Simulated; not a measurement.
Consider the formal exchange of groups at the Si–N bond: `CBN[SiH2]C` + `BBr` → `C[SiH2]BBr` + `CBN`.

Program: an electronic-structure code. Geometries: PBE0-D4/def2-TZVP. ΔE: electronic, gas phase. CBS: MP2 limit from def2 TZ/QZ plus the TZ coupled-cluster correction, frozen cores. For Br outer-core shells are correlated without core-valence functions, which leaves a few kJ/mol of doubt a bond. Scalar relativity is left out up to krypton. Each species was taken in one conformer, which may not be the lowest.

```
     species  CCSD(T)/CBS(def2) energy (Eh)
`CBN[SiH2]C`                     -450.78607
       `BBr`                    -2599.32470
`C[SiH2]BBr`                    -2928.87572
       `CBN`                     -121.21267
```

(1) Work out ΔE.

Largest T1 diagnostic among the species: 0.011.

## Answers

(1) ΔE = (-2928.87572) + (-121.21267) − (-450.78607) − (-2599.32470) = 0.02238 Eh = +58.8 kJ/mol.

The D4 term adds +4.4 kJ/mol with B3LYP and +2.6 kJ/mol with PBE0; it sums over pairs of atoms, weighted by their polarisabilities, and B3LYP, whose exchange is more repulsive, gets the larger term. From PBE to PBE0 (25 % exact exchange), in def2-TZVPP and without D4, ΔE moves by +7.0 kJ/mol.

B3LYP here is the variant with VWN-RPA as its local correlation; programs differ in this.

Wall times of runs on species here (4 to 15 atoms): PBE0-D4/def2-TZVPP single point (4 runs), 1.4 to 3.1 s each; PBE0-D4/def2-TZVP vibrational analysis (3 runs), 18 s to 3.6 min each. They ran on 2 to 4 threads of Arm Neoverse V2 or Intel Xeon at 2.6 GHz (where recorded). Some hosts were shared, and the program was a development build.
